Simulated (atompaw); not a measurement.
Building the PAW (atompaw) potential for protactinium (Pa) (PBE, scalar-relativistic).

```json
{
 "Element": "Pa",
 "Generator": "atompaw 4.2.0.5",
 "Type": "PAW",
 "Functional": "PBE",
 "Relativity": "scalar-relativistic",
 "Frozen core": "[Rn]",
 "Valence charge": "5",
 "Reference configuration": "5f2 6d1.5 7s1.5 7p0",
 "Partial waves": "7s (bound): rc 3.00 bohr; 7s channel at 2.05 Ry: rc 3.00 bohr; 7p (bound, empty): rc 3.00 bohr; 7p channel at 1.95 Ry: rc 3.00 bohr; 6d (bound): rc 3.00 bohr; 6d channel at 2.15 Ry: rc 3.00 bohr; 5f (bound): rc 3.00 bohr; 5f channel at 4.7 Ry: rc 3.00 bohr",
 "Local potential": "vpsmatchnc scheme with l = 4 at 0 Ry, radius 2.25 bohr",
 "Core correction": "smooth core density matched at 2.90 bohr",
 "Augmentation charge": "sinc compensation charge, radius 2.95 bohr; PAW radius 3.00 bohr; waves and projectors: custom polynom2 7 10 vanderbiltortho"
}
```

All-electron outer shells of the reference configuration (PBE, scalar-relativistic, ld1.x):

| shell | level (eV) | outermost node (bohr) | outermost maximum (bohr) |
| --- | --- | --- | --- |
| 6s | -45.23 | 0.80 | 1.39 |
| 6p | -22.00 | 0.91 | 1.65 |
| 7s | -3.99 | 1.80 | 3.58 |
| 6d | -2.13 | 1.10 | 2.49 |
| 5f | -1.94 | 0.45 | 1.11 |
| 7p | -1.10 | 2.28 | 5.15 |

Results:

```
Cutoffs needed                                           : 15 Ry and 35 Ry (the cutoffs (Ry, on a coarse ladder) from which the occupation-weighted sum of valence levels, in a spherical-Bessel basis at the reference potential, stays within 10 and 1 mRy of its value at 400 Ry)
Ghost test                                               : ghost states, extra bound levels that the all-electron valence spectrum of the same l lacks: s at -572.1 eV, p at -58.5 eV, s at -32.9 eV, p at -16.0 eV; a true bound ghost makes a file unfit for plane-wave use (spherical-Bessel basis up to 400 Ry, 20 bohr box)
Lowest eigenvalue of the overlap operator                : 0.12 (s channel)
Overlap eigenvalues printed by atompaw (projector basis) : 0.0102, 0.734, 1.31, 3.14, 76, 407, 8.54e+03, 1.67e+04
Share of each valence orbital outside the PAW sphere     : 7s 80 %, 7p 96 %, 6d 53 %, 5f 7 %
```

Generation and tests took about 12 s on one core of a shared server CPU.
